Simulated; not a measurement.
Input (MP2/def2-TZVP):

Input:
```yaml
crystal:
  periodic: [false, false, false]
  atoms:
    - {symbol: Be, position_ang: [-0.00000000, -0.00000000, -1.47034744]}
    - {symbol: Cl, position_ang: [0.00000000, 0.00000000, 0.34596410]}
basis:
  gaussian:
    orbitals: def2-TZVP
magnetization: {spin_polarized: true, initial_magnetization: 1}
correlation: {method: mp2, electrons: outside_noble_gas}
relax: {f_tol: 0.003, max_steps: 100}
```

Output:

```
Functional definition: HF
these checks for a lower state are left out or cut short: cluster_reference
integrals: 0.01 GiB planned
415 factors; integrals over basis functions are off by at most 4.6e-4 eV
mean field: 0.09 GiB planned
mean field evaluation 1: about -12901.8405 eV, gradient 9.3e0 eV
mean field evaluation 2: about -12901.8423 eV, gradient 9.3e0 eV
mean field evaluation 4: about -12903.0127 eV, gradient 1.8e0 eV
mean field evaluation 8: about -12903.0923 eV, gradient 1.3e-3 eV
mean field -12903.09232996 eV, -474.1798970960 hartree, gradient 2.8e-6 eV, S^2 0.751607; 0 other end points of the search recorded, 0 dependent functions left out
6 core orbitals not correlated
reference -12903.09232996 eV, -474.1798970960 hartree; 5, 4 occupied and 45, 46 virtual orbitals, 415 factors
densities: 0.08 GiB planned
second order -5.55226940 eV of doubles, -0.00000000 eV of singles
the calculation of the forces begins
relax step   1: F+E_penalty+E_count = -12908.64459937 eV  Δ(F+E_penalty+E_count) = +0.000e0 eV  max|allowed force component| = 1.506e-1 eV/Å  Δτ_max = 0.0000 Å  (33 SCF iters, accepted)
these checks for a lower state are left out or cut short: starts, cluster_reference, orbital_swaps, neighbouring_geometries, increment
integrals: 0.01 GiB planned
415 factors; integrals over basis functions are off by at most 4.6e-4 eV
mean field: 0.09 GiB planned
mean field evaluation 16: about -12903.0925 eV, gradient 8.2e-2 eV
mean field -12903.09257582 eV, -474.1799061310 hartree, gradient 1.3e-6 eV, S^2 0.751600; 0 other end points of the search recorded, 0 dependent functions left out
6 core orbitals not correlated
reference -12903.09257582 eV, -474.1799061310 hartree; 5, 4 occupied and 45, 46 virtual orbitals, 415 factors
densities: 0.08 GiB planned
second order -5.55245090 eV of doubles, -0.00000000 eV of singles
the calculation of the forces begins
relax step   2: F+E_penalty+E_count = -12908.64502672 eV  Δ(F+E_penalty+E_count) = -4.274e-4 eV  max|allowed force component| = 8.314e-2 eV/Å  Δτ_max = 0.0018 Å  (26 SCF iters, accepted)
these checks for a lower state are left out or cut short: starts, cluster_reference, orbital_swaps, neighbouring_geometries, increment
integrals: 0.01 GiB planned
415 factors; integrals over basis functions are off by at most 4.6e-4 eV
mean field: 0.09 GiB planned
mean field -12903.09253669 eV, -474.1799046929 hartree, gradient 2.0e-6 eV, S^2 0.751592; 0 other end points of the search recorded, 0 dependent functions left out
6 core orbitals not correlated
reference -12903.09253669 eV, -474.1799046929 hartree; 5, 4 occupied and 45, 46 virtual orbitals, 415 factors
densities: 0.08 GiB planned
second order -5.55268036 eV of doubles, -0.00000000 eV of singles
the calculation of the forces begins
mean field evaluation 32: about -12903.0925 eV, gradient 2.0e-6 eV
relax step   3: F+E_penalty+E_count = -12908.64521704 eV  Δ(F+E_penalty+E_count) = -1.903e-4 eV  max|allowed force component| = 9.404e-4 eV/Å  Δτ_max = 0.0023 Å  (26 SCF iters, accepted)
these checks for a lower state are left out or cut short: cluster_reference
integrals: 0.01 GiB planned
415 factors; integrals over basis functions are off by at most 4.6e-4 eV
mean field: 0.09 GiB planned
mean field -12903.09253669 eV, -474.1799046929 hartree, gradient 2.0e-6 eV, S^2 0.751592; 1 other end points of the search recorded, 0 dependent functions left out
6 core orbitals not correlated
reference -12903.09253669 eV, -474.1799046929 hartree; 5, 4 occupied and 45, 46 virtual orbitals, 415 factors
densities: 0.08 GiB planned
second order -5.55268036 eV of doubles, -0.00000000 eV of singles
the calculation of the forces begins
Total energy: -12908.64521704 eV, -474.3839619323 hartree
Atom 0 at    -0.000000     0.000000    -1.474449 Å, force     0.000000    -0.000000    -0.000940 eV/Å
Atom 1 at     0.000000    -0.000000     0.350065 Å, force    -0.000000     0.000000     0.000940 eV/Å
Dipole moment:    -0.000000    -0.000000    -0.193457 e Å
Checks for a lower state left out: cluster_reference
```
